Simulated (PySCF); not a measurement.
Partial charges of `N#C[Si@@H]1CC[C@H](Cl)[SiH2]C1`

Species: C5H10ClNSi2.
Structure used (GFN2-xTB), in Å, numbered top down from 1:
```
atom  x, y, z in Å
N1     3.5678   -1.9376   -1.3894
C2     2.7752   -1.3402   -0.8175
Si3    1.4946   -0.3532    0.1240
C4    -0.0177   -1.4667    0.4113
C5    -1.1943   -0.7353    1.0591
C6    -1.7978    0.3735    0.2083
Cl7   -2.3608   -0.2984   -1.3640
Si8   -0.6514    1.8526   -0.2031
C9     0.9453    1.1296   -0.9273
H10    2.1348    0.0498    1.3852
H11    0.2512   -2.3112    1.0480
H12   -0.3537   -1.8933   -0.5363
H13   -0.8780   -0.2821    2.0035
H14   -1.9745   -1.4673    1.2931
H15   -2.7082    0.7268    0.6966
H16   -1.3542    2.7302   -1.1379
H17   -0.3718    2.5372    1.0669
H18    0.7643    0.8030   -1.9510
H19    1.7192    1.8919   -0.9768
```

Density: PBE0/pcSseg-1 (PySCF); schemes: Mulliken, IAO, Hirshfeld and ESP-fitted. Geometry: GFN2-xTB, one conformer, isolated molecule.

**Question.** What partial charge does each atom carry?

**Answer.** In e:

```csv
atom,environment,Mulliken,IAO,Hirshfeld,ESP-fitted
N1,cyano nitrogen,-0.208,-0.199,-0.203,-0.379
C2,cyano carbon,-0.201,-0.151,-0.034,+0.128
Si3,SiH silicon,+0.866,+0.898,+0.403,+0.515
C4,sp3 carbon bound to silicon,-0.523,-0.545,-0.161,-0.315
C5,ring CH2 carbon,-0.189,-0.246,-0.071,-0.016
C6,sp3 C–Cl carbon,-0.500,-0.362,-0.076,-0.386
Cl7,alkyl chlorine,-0.132,-0.121,-0.045,-0.116
Si8,SiH2 silicon,+0.681,+0.761,+0.333,+0.507
C9,sp3 carbon bound to silicon,-0.843,-0.827,-0.244,-0.533
H10,Si–H hydrogen,-0.033,-0.110,-0.065,-0.096
H11,methylene hydrogen,+0.159,+0.159,+0.048,+0.096
H12,methylene hydrogen,+0.172,+0.163,+0.033,+0.124
H13,methylene hydrogen,+0.139,+0.140,+0.045,+0.073
H14,methylene hydrogen,+0.143,+0.149,+0.043,+0.084
H15,methine hydrogen,+0.186,+0.168,+0.046,+0.198
H16,Si–H hydrogen,-0.042,-0.102,-0.070,-0.099
H17,Si–H hydrogen,-0.053,-0.127,-0.078,-0.103
H18,methylene hydrogen,+0.194,+0.180,+0.049,+0.166
H19,methylene hydrogen,+0.184,+0.173,+0.049,+0.153
```

Mean size of the charges over all atoms: IAO 0.294 e, Mulliken 0.287 e, ESP-fitted 0.215 e, Hirshfeld 0.110 e. Each set sums to the total charge, 0, to within 0.001 e. The ESP scheme fits charges at the nuclei, held to the total charge, to the electrostatic potential on points at 1.4 to 2.0 times the van der Waals radii. The Mulliken scheme counts on each atom the diagonal of the density matrix times the overlap matrix over that atom's basis functions.

Lowest charge. All schemes agree: Mulliken C9 (-0.843); IAO C9 (-0.827); Hirshfeld C9 (-0.244); ESP-fitted C9 (-0.533).

Highest charge. All schemes agree: Mulliken Si3 (+0.866); IAO Si3 (+0.898); Hirshfeld Si3 (+0.403); ESP-fitted Si3 (+0.515).

**Question.** How many electrons does the Hirshfeld scheme count on Cl7?

**Answer.** Z − q = 17 − (-0.045) = 17.045.

**Question.** How closely do the schemes follow one another over all atoms?

**Answer.** Correlation coefficient and root-mean-square difference: Mulliken with IAO 0.99, 0.051 e; IAO with Hirshfeld 0.96, 0.246 e; Mulliken with ESP-fitted 0.94, 0.162 e; IAO with ESP-fitted 0.93, 0.167 e; Mulliken with Hirshfeld 0.93, 0.248 e; Hirshfeld with ESP-fitted 0.93, 0.140 e.

These values come from a run that also computed NMR shieldings. Hardware: one thread of an Arm Neoverse N1 (shared host). Cost: 92 s wall, 1.1 GiB resident at most.
